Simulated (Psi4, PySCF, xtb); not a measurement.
Two rigid molecules brought together: C2H6Cl2Si ··· H2 (SMILES C[Si](C)(Cl)Cl and [H][H]). Monomers: optimised at B3LYP-D3(BJ) (def2-TZVP), held rigid. Orientation: lowest of the rigid-body minima from ten starts at GFN2-xTB. The monomers approach along the line of their centres of mass (distance R); nothing else relaxes.

- RHF/LANL2DZ = restricted Hartree-Fock/LANL2DZ, with its core potentials past Ne, no counterpoise correction run with PySCF
- GFN1-xTB (xtb)
- SAPT0/jun-cc-pVDZ, frozen core (Psi4)
- wB97X-D/def2-TZVP, counterpoise-corrected (Psi4)

Interaction energies in kcal/mol:

```csv
R / Å,RHF/LANL2DZ,GFN1-xTB,SAPT0/jun-cc-pVDZ
3.68,1.54,0.50,0.65
3.83,0.89,0.05,0.21
4.06,0.32,-0.27,-0.13
4.24,0.09,-0.36,-0.24
4.44,-0.04,-0.37,-0.27
4.79,-0.11,-0.31,-0.24
5.05,-0.09,-0.25,-0.19
5.53,-0.05,-0.16,-0.12
6.29,-0.01,-0.08,-0.06
7.23,-0.01,-0.03,-0.02
8.55,0.00,-0.01,-0.01
```

Problem. Estimate the wB97X-D/def2-TZVP values at these points.

Solution. 3.68: -0.23; 3.83: -0.51; 4.06: -0.65; 4.24: -0.63; 4.44: -0.56; 4.79: -0.41; 5.05: -0.32; 5.53: -0.19; 6.29: -0.08; 7.23: -0.03; 8.55: -0.01 (kcal/mol).
